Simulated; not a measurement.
Reactions of C₉H₂₀, SMILES `CCC(C(C)C)C(C)C`.

Isolated molecules relaxed with PBE0-D4/def2-TZVP; ΔE leaves out vibrations. CBS: MP2 limit from def2 TZ/QZ plus the TZ coupled-cluster correction, frozen cores. This one scheme is used for every species, atoms too. For atomizations the MP2-based limit and the directly extrapolated one differ by several kJ/mol either way, and by 10 to 25 for some Ge, Se and Sn compounds, so smaller differences from it don't rank the levels. DFT in def2-TZVPP. Open shells (•) are unrestricted, without spin–orbit coupling. Spin–orbit coupling would lower the free atoms: a little for C. def2 core potentials past Kr. For In outer-core shells are correlated without core-valence functions, so the limit isn't a true one: a few kJ/mol of doubt a bond, and 10 to 20 or more in all where bonds break to atoms. One conformer a species, not always the lowest.

```
                                                                        reaction  CCSD(T)/CBS(def2) (kJ/mol)
                                 `CCC(C(C)C)C(C)C` + H₂ → `CC(C)C(C)C(C)C` + CH₄                         -68
`CCC(C(C)C)C(C)C` + `C[O][In]([OH])[OH]` → `C[O][In]([OH])[O]C(C)C` + `CCCC(C)C`                           ?
                               `CCC(C(C)C)C(C)C` + CH₄ → `CC(C)C(C)C(C)C` + `CC`                           9
                                                 `CCC(C(C)C)C(C)C` → `CCCCCCCCC`                           ?
                                                `CCC(C(C)C)C(C)C` → 9 C• + 20 H•                           ?
           `CCC(C(C)C)C(C)C` + `[AlH2][SiH3]` → `CC[SiH2][AlH2]` + `CC(C)CC(C)C`                         -37
                        `CCC(C(C)C)C(C)C` → `CC(C)C(C)C(C)C` + `[CH2]` (triplet)                         435
                                         `CCC(C(C)C)C(C)C` → `CCC(C)(C)C(C)(C)C`                          -4
                                     `CCC(C(C)C)C(C)C` + H₂ → `CCCC(C)C` + `CCC`                         -64
                                 `CCC(C(C)C)C(C)C` + H₂S → `CCS` + `CC(C)CC(C)C`                          -3
```

Task: Fill in the missing values. (An estimate is asked.)

Result: the program gave: `CCC(C(C)C)C(C)C` + `C[O][In]([OH])[OH]` → `C[O][In]([OH])[O]C(C)C` + `CCCC(C)C`: +17.7 kJ/mol; `CCC(C(C)C)C(C)C` → `CCCCCCCCC`: +1.9 kJ/mol; `CCC(C(C)C)C(C)C` → 9 C• + 20 H•: +11599.2 kJ/mol.

Largest T1 diagnostic: 0.017, for `C[O][In]([OH])[OH]`.

Wall-clock times of runs on species here (2 to 29 atoms): PBE0-D4/def2-TZVPP single point (17 runs), 0.05 to 23 s each on 2 to 6 threads, plus one NVIDIA H100 GPU for 7 of the runs; PBE0-D4/def2-TZVP vibrational analysis (8 runs), 0.15 s to 1.7 min each on 2 to 4 threads; PBE0-D4/def2-TZVP relaxation (17 runs), 0.15 to 49 s each on 2 to 6 threads, plus one NVIDIA H100 GPU for 8 of the runs; CCSD(T)/def2-TZVPP single point (17 runs), 0.1 s to 2.7 min each on 2 to 6 threads, plus one NVIDIA H100 GPU for 8 of the runs. They ran on various AMD EPYC, Arm Neoverse and Intel Xeon processors (where recorded). Some hosts and some GPUs were shared with other jobs. The program was a development build.
